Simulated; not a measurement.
Values are calculated unless marked as measured or tabulated.
All-electron atom: the terbium ion Tb4+ in [Xe] 4f7. Code: a radial shooting solver on a logarithmic mesh with Libxc functionals. Model: scalar-relativistic Kohn-Sham, SCAN, spin-unpolarised, spherical densities, finite nucleus; meta-GGA in the generalised Kohn-Sham scheme; Fermi nuclear charge, rms radius 5.06 fm.

Normalised radial functions P(r) = r R(r), r in bohr:

r,4p,4d,5p
0.002527,0.0134,0.0001,0.0053
0.003425,0.0224,0.0003,0.0088
0.004605,0.0369,0.0006,0.0145
0.006191,0.0602,0.0014,0.0236
0.008324,0.0968,0.0031,0.0380
0.01119,0.1524,0.0069,0.0598
0.01505,0.2326,0.0151,0.0912
0.02023,0.3392,0.0320,0.1329
0.0272,0.4633,0.0658,0.1813
0.03657,0.5728,0.1292,0.2237
0.04956,0.6019,0.2422,0.2338
0.06663,0.4568,0.4095,0.1748
0.08958,0.0776,0.6164,0.0237
0.1204,-0.4623,0.7867,-0.1876
0.1619,-0.8623,0.7688,-0.3342
0.2177,-0.7122,0.4075,-0.2489
0.2927,0.1149,-0.2995,0.1025
0.3935,1.1226,-1.0548,0.4597
0.5291,1.5468,-1.4167,0.4266
0.717,1.1597,-1.1921,-0.1082
0.964,0.5328,-0.6831,-0.7286
1.296,0.1443,-0.2601,-0.9776
1.743,0.0219,-0.0635,-0.7670
2.343,0.0015,-0.0084,-0.3763
3.15,0.0000,-0.0005,-0.1080
4.235,0.0000,0.0000,-0.0160
5.694,0.0000,0.0000,-0.0010
7.655,0.0000,0.0000,0.0000

4p: eigenvalue -340.13 eV, 2 radial nodes at r = 0.0938, 0.283 bohr, <r> = 0.571 bohr, 90 % of the charge inside 0.830 bohr. 4d: eigenvalue -203.05 eV, 1 radial node at r = 0.261 bohr, <r> = 0.619 bohr, 90 % of the charge inside 0.928 bohr. 5p: eigenvalue -69.062 eV, 3 radial nodes at r = 0.0928, 0.272, 0.683 bohr, <r> = 1.44 bohr, 90 % of the charge inside 2.08 bohr.

Empty levels of this run are not shown, since the potential may be unsettled where no density lies.

The run behind this took 0.1 s of wall time on one thread (processor not recorded).
